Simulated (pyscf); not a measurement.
## HO–Be–Cl (SMILES [OH][Be][Cl]), singlet

Gas-phase minimum from PySCF at ωB97X-D3(BJ)/def2-SVP, one conformer. 

```xyz
4

O      0.1827    -0.4727    -0.4975
Be     0.9154    -0.1298     0.6299
Cl     1.8735     0.3166     2.1084
H     -0.3119    -0.7022    -1.2739
```

Bonds (Å): O1–Be2 1.388, O1–H4 0.949, Be2–Cl3 1.817. Angles (°): Be2–O1–H4 179.4, O1–Be2–Cl3 179.9.

Properties at ωB97X-D3(BJ)/def2-SVP:

| Quantity | Value |
|---|---|
| Harmonic wavenumbers, unscaled | 42, 43, 304, 304, 530, 1525, 4163 cm⁻¹ |
| Zero-point energy | 9.9 kcal/mol |
| Rotational symmetry number | 1 |
| Entropy of this conformer at 298 K and 1 atm, rigid rotor and harmonic oscillator, modes under 100 cm⁻¹ raised to 100 | 272.7 J/(mol K) |
| Dipole moment | 2.65 D |

Single-point totals, which compare only within one level (frozen core on O and Cl for MP2 and CC, with Be 1s correlated):

```
level                   total energy (hartree)
----------------------  ----------------------
ωB97X-D3(BJ)/def2-TZVP              -550.98358
PBE/def2-TZVP                       -550.64910
r²SCAN/def2-TZVP                    -550.87481
B3LYP-D3(BJ)/def2-TZVP              -550.98128
PBE0-D3(BJ)/def2-TZVP               -550.69332
M06-2X/def2-TZVP                    -550.91053
ωB97M-D3(BJ)/def2-TZVP              -551.03026
HF/def2-TZVPP                       -549.77073
MP2/def2-TZVPP                      -550.26844
CCSD/def2-TZVPP                     -550.29082
CCSD(T)/def2-TZVPP                  -550.30835
```

The lowest mode is so soft that the shape along it may change with the basis. The molecule is linear, and its two softest modes, a bending pair, are taken as harmonic, which can shift the entropy by several J/(mol K). The CCSD(T) − MP2 part came from the unnamed code, without density fitting, on the same reference.
